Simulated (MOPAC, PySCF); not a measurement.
C₄H₈BN, SMILES `B/C=C\C=C/N`, neutral singlet in the gas phase. 

Cartesian coordinates (Å):
SMILES: C(=C/C=C\N)/B
```xyz
14

B      2.6920    -0.2353     0.4309
C      1.7115     0.6854    -0.2702
C      0.3566     0.5210    -0.3129
C     -0.4093    -0.5211     0.2792
C     -1.7581    -0.6308     0.1949
N     -2.6213     0.1716    -0.4757
H      3.8674     0.0016     0.4090
H      2.3291    -1.2148     1.0210
H      2.0862     1.5620    -0.7949
H     -0.2094     1.2737    -0.8659
H      0.1099    -1.2890     0.8362
H     -2.2408    -1.4697     0.6859
H     -2.3109     1.0504    -0.8488
H     -3.6029     0.0950    -0.2888
```
Charge 0, multiplicity 1.

All levels are single points at this geometry (PBE0-D4/def2-TZVP); Pople sets use spherical d functions. Orbital energies aren't observables, and empty levels follow the basis.

PBE0-D4/def2-TZVP in PySCF gives HOMO (eV) = -5.95.

Task: Estimate the HOMO (eV) from each of these levels: B3LYP-D3(BJ)/def2-TZVP in PySCF; B3LYP/3-21G in PySCF; B3LYP/6-311+G** in PySCF; B3LYP/6-31G* in PySCF; BP86/6-31G* in PySCF; M06-2X/6-31G* in PySCF; PBE/6-31G* in PySCF; SVWN5/6-31G* in PySCF; HF/3-21G in PySCF; HF/STO-3G in PySCF; AM1 in MOPAC; PM6 in MOPAC.

Result: 
| level | HOMO (eV) |
|---|---|
| B3LYP-D3(BJ)/def2-TZVP in PySCF | -5.77 |
| B3LYP/3-21G in PySCF | -5.38 |
| B3LYP/6-311+G** in PySCF | -5.81 |
| B3LYP/6-31G* in PySCF | -5.40 |
| BP86/6-31G* in PySCF | -4.82 |
| M06-2X/6-31G* in PySCF | -6.62 |
| PBE/6-31G* in PySCF | -4.72 |
| SVWN5/6-31G* in PySCF | -4.88 |
| HF/3-21G in PySCF | -7.63 |
| HF/STO-3G in PySCF | -5.76 |
| AM1 in MOPAC | -8.22 |
| PM6 in MOPAC | -8.31 |
